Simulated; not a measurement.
The gradient vanishes at this geometry of H8Si4 (drawn as [SiH2]1[SiH2][SiH2][SiH2]1) (point group D4h).

```xyz
12

Si     1.6725     0.0000     0.0000
Si     0.0000    -1.6741     0.0000
Si    -1.6725     0.0000     0.0000
Si     0.0000     1.6741     0.0000
H      2.5429    -0.0022     1.2090
H      2.5429     0.0022    -1.2090
H     -0.0020    -2.5445    -1.2090
H      0.0020    -2.5445     1.2090
H     -2.5429     0.0022     1.2090
H     -2.5429    -0.0022    -1.2090
H      0.0020     2.5445    -1.2090
H     -0.0020     2.5445     1.2090
```
Charge 0, spin multiplicity 1.

Task: A frequency calculation with PBE0/def2-TZVP, restricted follows. What does it show?

Result: First-order saddle, 71i cm⁻¹. Vibrational wavenumbers (cm⁻¹): 71i, 236, 254, 256, 301, 412 (the lowest ones). The imaginary mode puckers the ring and moves mainly the hydrogens, all eight about equally. Stepping along it and relaxing lowers the energy by 1.48 kcal/mol: the bonds are kept (that point against this one: another conformation, Si–Si–Si–Si torsions 27° against 0°), and the point group is then D2d (minimum).
